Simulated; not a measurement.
All-electron atom: Cr+ in [Ne] 3s1.5 3p6 3d5 4f0.5 (fractional occupations, a model configuration). All-electron calculation, scalar-relativistic Kohn-Sham, PBE, spin-polarised, spherical densities, finite nucleus; open shells are filled with parallel spins first; Fermi nuclear charge, rms radius 3.6452 fm. Program: a radial shooting solver on a logarithmic mesh with Libxc functionals.

Normalised radial functions P(r) = r R(r), r in bohr:

```
   r/bohr * 4f up (the largest magnitude, 0.343, reaches the edge; | marks zero)
 0.009662 *
   0.0132 *
  0.01789 *
  0.02425 *
  0.03286 *
  0.04489 *
  0.06084 *
  0.08245 *
   0.1117 *
   0.1527 *
   0.2069 *
   0.2804 *
     0.38 *
   0.5192 *
   0.7036 *
   0.9536 |*
    1.292 |*
    1.766 |  *
    2.393 |     *
    3.243 |           *
    4.395 |                     *
    6.004 |                                    *
    8.138 |                                                     *
    11.03 |                                                      *
    14.95 |                              *
    20.42 |        *
    27.67 |*
```

4f up: eigenvalue -2.114 eV, 0 radial nodes, <r> = 10.4 bohr, 90 % of the charge inside 14.6 bohr.

The calculation behind this needed 0.31 s (wall time) on one thread (processor not recorded).
